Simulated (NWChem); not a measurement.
```tsv
	SMILES	formula	geometry optimised at
A	[In]([OH])([OH])[SeH]	InH3SeO2	PBE0/def2-SVP
B	[OH][Sb]([Cl])[Cl]	SbHOCl2	PBE-D3(BJ)/def2-SVP
C	[SeH][SnH2][SeH]	SnH4Se2	PBE-D3(BJ)/def2-SVP
D	[OH][Cd][GeH3]	CdGeH4O	PBE0/def2-SVP
```

Q: Rank by dipole moment, lowest first, as NWChem gives it at TPSS/3-21G, non-relativistic. Flexible species stand in one conformer each, which need not be the lowest.

A: C (0.68 D), D (1.39 D), B (2.30 D), A (3.33 D)
